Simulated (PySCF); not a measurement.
**³³S chemical shifts**

Method: GIAO PBE0/pcSseg-1 shieldings, geometry: GFN2-xTB, in PySCF 2.14 (equivalent nuclei averaged, non-relativistic Hamiltonian, no solvent, single conformer).

Shieldings were converted by a linear fit to measured shifts: ³³S: δ = 158.28 − 0.937σ (rms 33.3 ppm, 20 shifts vs sulfate, solution or neat liquid). Occasional misses reach two or three times the rms, and more in compound classes unlike the fitted ones.

Task: Give the ³³S shifts of `CS[Si@H]1CCCSC1`, `C[C@@H]1CCCS[SiH2]S1`, `CSCC1(S)C[SiH2]C1`, `CSC1([SiH2]S)CCC1`, `C[C@@H]1[SiH2]SCC[C@@H]1S`, `S[Si@H]1CCCN1`.

Result: 
```json
{"compound": "[CH3:1][S:2][Si@H:3]1[CH2:4][CH2:5][CH2:6][S:7][CH2:8]1", "environment": "S7: sulfide sulfur", "δ (ppm)": "-330"}
{"compound": "[CH3:1][S:2][Si@H:3]1[CH2:4][CH2:5][CH2:6][S:7][CH2:8]1", "environment": "S2: sulfur bonded to C, Si", "δ (ppm)": "-488"}
{"compound": "[CH3:1][C@@H:2]1[CH2:3][CH2:4][CH2:5][S:6][SiH2:7][S:8]1", "environment": "S8: sulfur bonded to C, Si, in a 7-membered ring", "δ (ppm)": "-444"}
{"compound": "[CH3:1][C@@H:2]1[CH2:3][CH2:4][CH2:5][S:6][SiH2:7][S:8]1", "environment": "S6: sulfur bonded to C, Si, in a 7-membered ring", "δ (ppm)": "-446"}
{"compound": "[CH3:1][S:2][CH2:3][C:4]1([SH:5])[CH2:6][SiH2:7][CH2:8]1", "environment": "S5: thiol sulfur", "δ (ppm)": "-237"}
{"compound": "[CH3:1][S:2][CH2:3][C:4]1([SH:5])[CH2:6][SiH2:7][CH2:8]1", "environment": "S2: sulfide sulfur", "δ (ppm)": "-371"}
{"compound": "[CH3:1][S:2][C:3]1([SiH2:4][SH:5])[CH2:6][CH2:7][CH2:8]1", "environment": "S2: sulfide sulfur", "δ (ppm)": "-290"}
{"compound": "[CH3:1][S:2][C:3]1([SiH2:4][SH:5])[CH2:6][CH2:7][CH2:8]1", "environment": "S5: sulfur bonded to Si, H", "δ (ppm)": "-596"}
{"compound": "[CH3:1][C@@H:2]1[SiH2:3][S:4][CH2:5][CH2:6][C@@H:7]1[SH:8]", "environment": "S8: thiol sulfur", "δ (ppm)": "-312"}
{"compound": "[CH3:1][C@@H:2]1[SiH2:3][S:4][CH2:5][CH2:6][C@@H:7]1[SH:8]", "environment": "S4: sulfur bonded to C, Si, in a 6-membered ring", "δ (ppm)": "-488"}
{"compound": "S[Si@H]1CCCN1", "environment": "sulfur bonded to Si, H", "δ (ppm)": "-522"}
```

Time and hardware: 6 timed runs behind this (PBE0/pcSseg-1 NMR shielding; inputs of 15 to 20 atoms) took 21 s to 1.7 min of wall time each (median 84 s), on one thread of Arm Neoverse N1 or Arm Neoverse V1. The hosts were shared, so the times are rough.
